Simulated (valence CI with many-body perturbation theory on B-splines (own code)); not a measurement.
**Missing levels of Og CV**

Calculated by valence CI with perturbative core correlation (CI+MBPT): four valence electrons over a frozen Dirac-Fock core [Ne], a basis of 11 s, 11 p, 9 d, 7 f, 5 g, 2 h, 1 i functions for each j, with the one-electron correlation potential Σ1, the two-electron term Σ2, the three-electron term Σ3, Breit, model QED; selected CI, second order for the rest (own B-spline code, finite nucleus).

No measured spectrum was set against this ion. As an estimate, large intervals hold to a few tenths of a per cent, small ones and those within an open d or f shell to about a per cent. The start configuration was taken from a lighter ion of the sequence.

| Level | E (eV) |
| --- | --- |
| (3s^2 3p1/2^2) J=0 | 0.0 |
| (3s^2 3p1/2 3p3/2) J=1 | 4073.3 |
| (3s^2 3p1/2 3p3/2) J=2 | ? |
| (3s 3p1/2^2 3p3/2) J=2 | ? |
| (3s 3p1/2^2 3p3/2) J=1 | 4443.9 |
| (3s^2 3p1/2 3d3/2) J=2 | 4470.5 |
| (3s^2 3p1/2 3d3/2) J=1 | 4568.1 |
| (3s 3p1/2^2 3d3/2) J=1 | 4809.0 |
| (3s 3p1/2^2 3d3/2) J=2 | ? |
| (3s^2 3p1/2 3d5/2) J=2 | 5200.2 |
| (3s^2 3p1/2 3d5/2) J=3 | 5205.8 |
| (3s 3p1/2^2 3d5/2) J=3 | 5528.6 |
| (3s 3p1/2^2 3d5/2) J=2 | 5558.4 |
| (3s^2 3p3/2^2) J=2 | 8182.4 |
| (3s^2 3p3/2^2) J=0 | ? |
| (3s 3p1/2 3p3/2^2) J=2 [a] | 8453.1 |
| (3s 3p1/2 3p3/2^2) J=3 | ? |
| (3s 3p1/2 3p3/2^2) J=0 | ? |
| (3s 3p1/2 3p3/2^2) J=2 [b] | 8531.5 |
| (3s 3p1/2 3p3/2^2) J=1 [a] | 8536.3 |

Levels are named by their leading jj configuration (3d3/2^4 stands for four electrons in 3d with j = 3/2), which in mixed levels can hold well under half, so a name can repeat and another be missing. Letters in brackets count levels of one name in rising energy.

(1) The levels stand in rising order. What does the calculation give for the missing energies?

Answers

(1) (3s^2 3p1/2 3p3/2) J=2 4085.8; (3s 3p1/2^2 3p3/2) J=2 4400.5; (3s 3p1/2^2 3d3/2) J=2 4824.3; (3s^2 3p3/2^2) J=0 8219.5; (3s 3p1/2 3p3/2^2) J=3 8488.4; (3s 3p1/2 3p3/2^2) J=0 8505.4.

Run time: the run behind this needed 3.8 min of wall time on one thread of Arm Neoverse V2. The host was shared with other jobs, which can slow a run.
